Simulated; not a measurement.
Reaction (cleavage of the Si–Si bond): `O[Si]([SiH3])(Cl)Cl` + `C[SiH2][AlH][OH]` → `C[SiH2][AlH][O][SiH3]` + `O[SiH](Cl)Cl`

Calculated with an electronic-structure code (gas phase, PBE0-D4/def2-TZVP geometries, no zero-point term in ΔE). CCSD(T)/CBS adds triple-zeta CCSD(T) − MP2 to the extrapolated MP2 energy (def2 sets, frozen cores). This one scheme is used for every species. Functionals use def2-TZVPP. B3LYP here is the variant with VWN-RPA as its local correlation; programs differ in this. One conformer a species, not always the lowest.

`O[Si]([SiH3])(Cl)Cl`:

```xyz
9

O    -1.787   -0.754   -0.063
Si   -0.283   -0.466   -0.615
Si    0.848    0.867    0.923
Cl    0.712   -2.241   -0.909
Cl   -0.371    0.455   -2.451
H    -2.383   -1.291   -0.590
H     2.215    1.114    0.399
H     0.923    0.159    2.226
H     0.126    2.155    1.081
```

`C[SiH2][AlH][OH]`:

Z-matrix (Å, degrees):
```
C
Si 1 1.881
H 1 1.092 2 110.6
H 1 1.092 2 110.6 3 -119.2
H 1 1.092 2 111.0 3 120.4
Al 2 2.449 1 113.6 3 60.3
H 2 1.496 1 109.6 3 -177.5
H 2 1.495 1 109.6 3 -62.3
O 6 1.702 2 115.2 1 3.3
H 6 1.593 2 126.6 1 -176.8
H 9 0.956 6 123.1 2 179.7
```

`C[SiH2][AlH][O][SiH3]`:

```xyz
14

C     1.350    0.517    1.531
Si    1.186    1.610    0.007
Al   -0.390    0.722   -1.649
O    -1.233   -0.687   -1.241
Si   -1.777   -1.977   -0.420
H     1.711   -0.477    1.259
H     2.051    0.950    2.248
H     0.384    0.396    2.027
H     2.528    1.792   -0.626
H     0.748    2.979    0.419
H    -0.708    1.337   -3.076
H    -1.279   -3.229   -1.050
H    -1.307   -1.942    0.993
H    -3.263   -1.994   -0.422
```

`O[SiH](Cl)Cl`:

Z-matrix (Å, degrees):
```
Si
Cl 1 2.042
Cl 1 2.041 2 107.4
O 1 1.621 2 111.2 3 -121.9
H 1 1.467 2 109.8 3 119.4
H 4 0.959 1 119.4 2 59.9
```

| level | ΔE (kJ/mol) | difference from CCSD(T)/CBS |
| --- | --- | --- |
| r2SCAN-D4 | -103.2 | 5.9 |
| PBE0-D4 | -92.0 | 17.1 |
| B3LYP-D4 | -106.6 | 2.5 |
| ωB97X-V | -106.3 | 2.8 |
| ωB97M-V | -110.6 | -1.5 |
| B2PLYP | -113.9 | -4.8 |
| PBE | -82.9 | 26.2 |
| r2SCAN | -103.2 | 5.9 |
| PBE0 | -93.4 | 15.7 |
| HF/def2-TZVPP | -139.8 | -30.7 |
| SCS-MP2/def2-TZVPP | -122.0 | -12.9 |
| CCSD/def2-TZVPP | -115.4 | -6.3 |
| CCSD(T)/def2-TZVPP | -111.1 | -2.0 |
| HF/def2-QZVPP | -142.6 | -33.5 |
| MP2/def2-QZVPP | -116.4 | -7.3 |
| MP2/CBS(def2) | -114.5 | -5.4 |
| CCSD(T)/CBS | -109.1 | 0 |

Largest T1 diagnostic among the species: 0.012.

In def2-TZVPP, CCSD(T) changes the Hartree–Fock value by +28.7 kJ/mol (the triples alone add +4.3 kJ/mol) and MP2 changes it by +23.3 kJ/mol. The D4 term adds +3.0 kJ/mol with B3LYP and +1.4 kJ/mol with PBE0; it sums over pairs of atoms, weighted by their polarisabilities, and B3LYP, whose exchange is more repulsive, gets the larger term.

CCSD(T)/CBS has its own doubt, a few kJ/mol and more with outer-core shells, so smaller differences from it don't rank the levels.

Wall times of runs on species here (6 to 14 atoms): PBE0-D4/def2-TZVPP single point (4 runs), 2.8 to 8.5 s each on 2 to 4 threads; B3LYP-D4/def2-TZVPP single point (4 runs), 4.3 to 9 s each on 2 to 4 threads; B97M-V/def2-TZVPP single point (3 runs), 5.5 to 14 s each on 2 to 4 threads; MP2/def2-QZVPP single point (3 runs), 15 to 30 s each on 2 to 4 threads; CCSD(T)/def2-QZVPP single point, 1.9 min on one NVIDIA H100 GPU, with 2 threads; CCSD(T)/def2-TZVPP single point (4 runs), 69 s to 7.1 min each on 2 to 4 threads, plus one NVIDIA H100 GPU for one of the runs. They ran on Intel Xeon Platinum 8488C or Intel Xeon at 2.6 GHz (where recorded). Some hosts and some GPUs were shared, so the times are rough. The program was a development build.
